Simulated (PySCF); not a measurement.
# A run, input to output

The script drives PySCF with single-precision fitted integrals, so total energies wander by about 1e-6 Eh between cycles (the fitting error itself is about 1e-3 Eh and cancels in differences); atoms count from 0.  Level: ΔSCF with unrestricted SCAN, pcX-2 on the ionised atom and pcseg-1 elsewhere, spin-free X2C, PySCF, on the GFN2-xTB geometry.

Job and coordinates (Å):

```
{"job": {"kind": "xps", "atoms": [3, 6]}, "charge": 0, "multiplicity": 1}
C     -2.717391    -0.869508     0.623521
C     -3.252230     0.345426     0.752430
C     -3.380816     1.305952    -0.322321
P     -2.214189     1.916272    -1.365008
C     -0.636905     1.335364    -0.616260
C      0.194546     2.341542    -0.082845
C      1.429649     2.035888     0.406603
C      1.900999     0.706551     0.381352
C      3.178502     0.364907     0.870357
C      3.614368    -0.930067     0.850007
C      2.783302    -1.943503     0.349594
C      1.540415    -1.644167    -0.134420
C      1.068170    -0.314221    -0.146808
C     -0.210996     0.028390    -0.658361
C     -1.081132    -1.015822    -1.227862
C     -2.194792    -1.420823    -0.630468
H     -2.751241    -1.561127     1.457376
H     -3.721816     0.622531     1.690325
H     -4.384393     1.694314    -0.468908
H     -0.167705     3.361431    -0.070692
H      2.069428     2.806235     0.812716
H      3.806294     1.152491     1.262651
H      4.596004    -1.184303     1.222831
H      3.135464    -2.964940     0.349232
H      0.899525    -2.428285    -0.509337
H     -0.740986    -1.488535    -2.140911
H     -2.774010    -2.236138    -1.051039
```

Command:

```bash
OMP_NUM_THREADS=1 python large_run.py task.json out
```

Task: What does the program print?

Result: 
```
ground state, core basis on atom 3 (P), 325 functions
  cycle   1  E = -920.07445744  |g| = 6.51e-01
  cycle   2  E = -919.91268863  |g| = 9.60e-01
  cycle   3  E = -920.15266896  |g| = 3.71e-01
  cycle   4  E = -920.19638578  |g| = 9.54e-02
  cycle   5  E = -920.19816270  |g| = 5.56e-02
  cycle   6  E = -920.19893439  |g| = 1.98e-02
  cycle   7  E = -920.19903421  |g| = 8.88e-03
  cycle   8  E = -920.19905323  |g| = 2.81e-03
  cycle   9  E = -920.19905644  |g| = 1.62e-03
  cycle  10  E = -920.19905623  |g| = 4.32e-04
  E(ground) = -920.22086956 Eh
hole in P 1s of atom 3
...
  cycle  10  E = -909.43834230  |g| = 6.82e-03
  cycle  11  E = -909.43842641  |g| = 5.68e-03
  cycle  12  E = -909.43851829  |g| = 5.09e-03
  cycle  13  E = -909.43861666  |g| = 4.97e-03
  cycle  14  E = -909.43871804  |g| = 4.84e-03
  cycle  15  E = -909.43887317  |g| = 4.44e-03
  cycle  16  E = -909.43906980  |g| = 3.65e-03
  cycle  17  E = -909.43909845  |g| = 2.47e-03
  cycle  18  E = -909.43911378  |g| = 2.50e-03
  cycle  19  E = -909.43912481  |g| = 2.21e-03
  E(ion) = -909.49060552 Eh   <S^2> = 0.8714   hole on atom = 1.000   binding energy = 289.695 eV
```

Task: Roughly how long does this take on 1 thread of Arm Neoverse N1 (shared host), and how large is the basis?

Result: About 4.3 min of wall time, peak memory 0.66 GiB; 325 basis functions.
